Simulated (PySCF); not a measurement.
Ranking problems on computed properties.

All species are isolated and taken at one optimised geometry, non-relativistic unless stated. Electronic properties by PySCF.

Dipoles, sizes and rotational constants follow the conformer. The torsions of the flexible species, by atom-mapped SMILES:
- `[CH2:1]=[CH:2][c:3]1[cH:4][cH:5][c:6]([OH:7])[cH:8][cH:9]1`: C1–C2–C3–C4 179°, H–O7–C6–C5 180°
- `[CH3:1][S:2][CH2:3][P:4]([CH3:5])[CH2:6][N:7]([CH3:8])[CH3:9]`: C1–S2–C3–P4 -60°, S2–C3–P4–C5 -169°, C3–P4–C6–N7 155°, P4–C6–N7–C8 61°
- `[CH3:1][CH2:2][C:3]([CH3:4])([CH3:5])[P:6]=[C:7]([CH3:8])[CH3:9]`: C1–C2–C3–C4 59°, C2–C3–P6–C7 -61°
- `[CH3:1][CH:2]=[P@@:3]1([CH2:4][CH3:5])[CH2:6][CH2:7][C@@H:8]1[CH3:9]`: C2–P3–C4–C5 44°
- `[CH3:1][C@@H:2]1[C@@H:3]([CH3:4])[P:5]1[C:6]([CH3:7])([CH3:8])[CH3:9]`: C3–P5–C6–C7 127°
- `[CH3:1][CH2:2][P:3]([CH:4]([CH3:5])[CH3:6])[CH:7]1[CH2:8][CH2:9]1`: C1–C2–P3–C4 -170°, C2–P3–C4–C5 -73°, C2–P3–C7–C8 163°
- `[CH2:1]=[CH:2][CH2:3][P@@:4]([CH3:5])(=[CH:6][CH3:7])[CH2:8][CH3:9]`: C1–C2–C3–P4 -95°, C2–C3–P4–C5 57°, C3–P4–C8–C9 174°

The conformers of `C=CP1(=S)CCCCC1`, `C=[P@@]1(C)CCC[C@H]1CC`, `FC(F)(F)[C@H]1CCN([SiH3])C1`, `C1CC2CCC1CC2` and `C=C1CCC[C@H](C)C1` aren't listed.

Task: Rank by HOMO energy, lowest first (PBE0/pcSseg-1 at GFN2-xTB geometries).
A. `C=[P@@]1(C)CCC[C@H]1CC`
B. `C=CP1(=S)CCCCC1`
C. `C=Cc1ccc(O)cc1`
D. `C1[C@H](C(F)(F)F)CN(C1)[SiH3]`
E. `Cc1ccc(ccc1)=O`

Result: E (-6.79 eV), D (-6.66 eV), B (-6.37 eV), C (-6.14 eV), A (-5.13 eV).

Task: Rank by HOMO–LUMO gap, highest first (PBE0/pcSseg-1 at GFN2-xTB geometries).
A. `CSCP(C)CN(C)C`
B. `C1C[C@H]([P@@](C)(=C)C1)CC`
C. `Cc1cccc(=O)cc1`
D. `C=C1CCC[C@H](C)C1`
E. `C1C2CCC(CC2)C1`
F. `C=CP1(=S)CCCCC1`

Result: E (9.01 eV), D (7.57 eV), A (6.57 eV), B (6.01 eV), F (5.73 eV), C (4.56 eV).

Task: Rank by dipole moment, highest first (PBE0/pcSseg-1 at GFN2-xTB geometries).
A. `CC=[P@@]1(CC)CC[C@@H]1C`
B. `CCC(C)(C)P=C(C)C`
C. `C=CC[P@@](C)(=CC)CC`
D. `CCP(C(C)C)C1CC1`
E. `C[C@@H]1[C@@H](C)P1C(C)(C)C`

Result: A (2.40 D), C (2.24 D), B (1.69 D), E (1.46 D), D (1.26 D).

Task: Rank by smallest rotational constant, highest first (GFN2-xTB).
A. `C(=[P@@]1(CC)CC[C@@H]1C)C`
B. `C=CC[P@@](C)(=CC)CC`
C. `C(C)P(C1CC1)C(C)C`
D. `CSCP(C)CN(C)C`
E. `C[C@@H]1[C@@H](C)P1C(C)(C)C`

Result: A (0.922 GHz), E (0.856 GHz), B (0.781 GHz), C (0.726 GHz), D (0.592 GHz).

Task: Give the two extremes of that set in cm⁻¹.

Result: `CSCP(C)CN(C)C`: 0.0197 cm⁻¹; `CC=[P@@]1(CC)CC[C@@H]1C`: 0.0308 cm⁻¹.

Time and hardware: 13 timed runs behind this (PBE0/pcSseg-1 NMR shielding; inputs of 17 to 26 atoms) took 20 s to 3.2 min of wall time each (median 67 s), on one thread of various Arm Neoverse and Intel Xeon processors (where recorded). Some hosts were shared, so the times are rough.
